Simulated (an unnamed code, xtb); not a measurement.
One start relaxed at several levels (xtb for GFN2-xTB, else the unnamed code in def2-TZVP; the unnamed code runs restricted): C2H8Cl2Si2, drawn as C[C@@H]([SiH3])[SiH](Cl)Cl.

```xyz
14

Si     0.0930     1.4103    -0.9366
Cl     0.6814     0.4272    -2.6919
Cl    -1.6302     2.5379    -1.3175
C     -0.2497     0.1731     0.4341
Si     1.3442    -0.6998     0.8956
C     -1.3147    -0.8372     0.0123
H      1.1681     2.3181    -0.5091
H     -0.6094     0.7311     1.3238
H      1.0877    -1.6300     2.0048
H      1.8503    -1.4500    -0.2634
H      2.3449     0.2933     1.3132
H     -0.9806    -1.4208    -0.8723
H     -1.5240    -1.5401     0.8466
H     -2.2611    -0.3131    -0.2393
```
Charge 0, spin multiplicity 1.

Bonds are judged by distance (1.2 times the sum of covalent radii, 1.32 for bridging hydrogen, 1.5 where pieces are held stiffly; atoms across a flat four-ring of two O, N, S or halogen bridges, and doubly bridged s-block atoms, are not joined).

```json
[
 {"level": "GFN2-xTB", "first stationary point": "minimum", "lowering from it (kcal/mol)": "0.0", "final structure": "same bonds", "point group": "C1", "Cl–Si bonds (Å)": "2.019 to 2.024", "C–C bonds (Å)": "1.534", "C–Si bonds (Å)": "1.904 to 1.913", "lowest mode (cm⁻¹)": "34", "rough cost (core-s, shared machine)": "-"},
 {"level": "PBE", "first stationary point": "minimum", "lowering from it (kcal/mol)": "0.0", "final structure": "same bonds", "point group": "C1", "Cl–Si bonds (Å)": "2.068 to 2.071", "C–C bonds (Å)": "1.544", "C–Si bonds (Å)": "1.868 to 1.901", "lowest mode (cm⁻¹)": "36", "rough cost (core-s, shared machine)": "900"},
 {"level": "PBE0", "first stationary point": "minimum", "lowering from it (kcal/mol)": "0.0", "final structure": "same bonds", "point group": "C1", "Cl–Si bonds (Å)": "(withheld)", "C–C bonds (Å)": "(withheld)", "C–Si bonds (Å)": "(withheld)", "lowest mode (cm⁻¹)": "35", "rough cost (core-s, shared machine)": "2000"}
]
```

Problem. Estimate the withheld PBE0 entries.

Solution. 
- PBE0, Cl–Si bonds (Å): 2.051 to 2.053
- PBE0, C–C bonds (Å): 1.535
- PBE0, C–Si bonds (Å): 1.854 to 1.888

GFN2-xTB: Another start of this set ends 0.50 kcal/mol lower at this level (C[Si@H](Cl)C[SiH2]Cl; C1).
PBE: Another start of this set ends 15.6 kcal/mol lower at this level (C[SiH2][Si](C)(Cl)Cl; C1).
PBE0: Another start of this set ends 14.8 kcal/mol lower at this level (C[Si@H](Cl)C[SiH2]Cl; C1).
